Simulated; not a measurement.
Correlation energies from several functionals, in hartree. Species: Rn [Rn]; Tl+ [Hg]. Method: non-relativistic Kohn-Sham, exchange-only LDA, spin-polarised, spherical densities, point nucleus; computed with a radial shooting solver on a logarithmic mesh with Libxc functionals. Every spin shell is full or empty, so the densities are truly spherical. Functionals are evaluated on that one density, not self-consistently.

\begin{tabular}{lrr}
functional & Rn & Tl+ \\ \hline
PW92 & -8.9884 & -8.3917 \\
Wigner & -4.6449 & -4.3370 \\
PW91 & -5.7020 & -5.2997 \\
TPSS & -5.3168 & -4.9388 \\
revTPSS & -5.3626 & -4.9805 \\
SCAN & -5.3452 & -4.9790 \\
r2SCAN & -5.3653 & -4.9948 \\
Tao-Mo & -5.2000 & -4.8314 \\
\end{tabular}

Of two timed runs behind this, the shorter needed 0.4 s of wall time and the longer 0.41 s, on one thread of Arm Neoverse N1. The hosts were shared with other jobs.
